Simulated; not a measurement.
Input:

Input:
```yaml
crystal:
  periodic: [false, false, false]
  atoms:
    - {symbol: Sn, position_ang: [0.00624545, 0.00001533, 0.04778301]}
    - {symbol: H, position_ang: [-0.14809190, -1.26562731, -1.19522083]}
    - {symbol: H, position_ang: [-0.16418077, 1.26486076, -1.19392983]}
basis:
  gaussian:
    orbitals: def2-TZVPD
hamiltonian:
  xc: {name: BHLYP}
total_charge: -1
magnetization: {spin_polarized: true, initial_magnetization: 1}
```

**Question.** Predict the final energy.

**Answer.** -215.42521 Eh (BHLYP/def2-TZVPD). The basis has 74 functions.
